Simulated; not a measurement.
`[SiH3][SiH]1OC[SiH2]1` + `O[SiH]` → `[SiH]O[SiH3]` + `C1O[SiH2][SiH2]1`  (cleavage of the Si–Si bond)

Isolated molecules relaxed with PBE0-D4/def2-TZVP; ΔE leaves out vibrations. CCSD(T)/CBS adds triple-zeta CCSD(T) − MP2 to the extrapolated MP2 energy (def2 sets, frozen cores). This one scheme is used for every species. Functionals use def2-TZVPP. HSE06 is defined as in plane-wave codes.

(1) Is it downhill or uphill in electronic energy at CCSD(T)/CBS, and by how much? (An estimate is asked.)

(2) What do these levels give: LDA (SPW92), BLYP-D4, B97M-V, r2SCANh-D4, BLYP, r2SCAN, r2SCANh, r2SCAN0, HSE06, CCSD/def2-SVP, CCSD(T)/def2-SVP, CCSD/CBS(def2)? (Estimate.)

(3) What do rigid-rotor, harmonic-oscillator terms from PBE0-D4/def2-TZVP frequencies (298.15 K, 1 bar) make of the CCSD(T)/CBS value? (Estimate.)

Largest T1 diagnostic among the species: 0.016.

Results:

(1) Computed: Downhill: ΔE = -0.94 eV.

(2) The program gave: LDA (SPW92) -0.69, BLYP-D4 -0.89, B97M-V -0.89, r2SCANh-D4 -0.87, BLYP -0.90, r2SCAN -0.86, r2SCANh -0.88, r2SCAN0 -0.91, HSE06 -0.77, CCSD/def2-SVP -0.93, CCSD(T)/def2-SVP -0.89, CCSD/CBS(def2) -0.99 eV.

(3) The program gave: ΔZPE = -0.04 eV, ΔH = -1.00 eV, ΔS = 0 J/(mol·K), ΔG = -1.00 eV.

At CCSD(T), def2-SVP lies +0.05 eV from the extrapolated value and def2-TZVPP −0.01 eV. From PBE to PBE0 (25 % exact exchange), in def2-TZVPP and without D4, ΔE moves by −0.10 eV. Leaving LDA and LC-ωPBE aside and taking each functional with its dispersion term where it has one, the values, not all of them listed here, spread over 0.41 eV, from BHLYP-D4 to PBE-D4.

Wall-clock times of runs on species here (4 to 13 atoms): BLYP-D4/def2-TZVPP single point (4 runs), 0.3 to 3.8 s each; PBE-D4/def2-TZVPP single point (4 runs), 0.4 to 5 s each; B97M-V/def2-TZVPP single point (4 runs), 1.1 to 16 s each; PBE0-D4/def2-TZVP vibrational analysis (4 runs), 6 s to 3.1 min each. They ran on 2 to 4 threads of Arm Neoverse V1 or Arm Neoverse V2 (where recorded). Some hosts were shared, so the times are rough. The program was a development build.
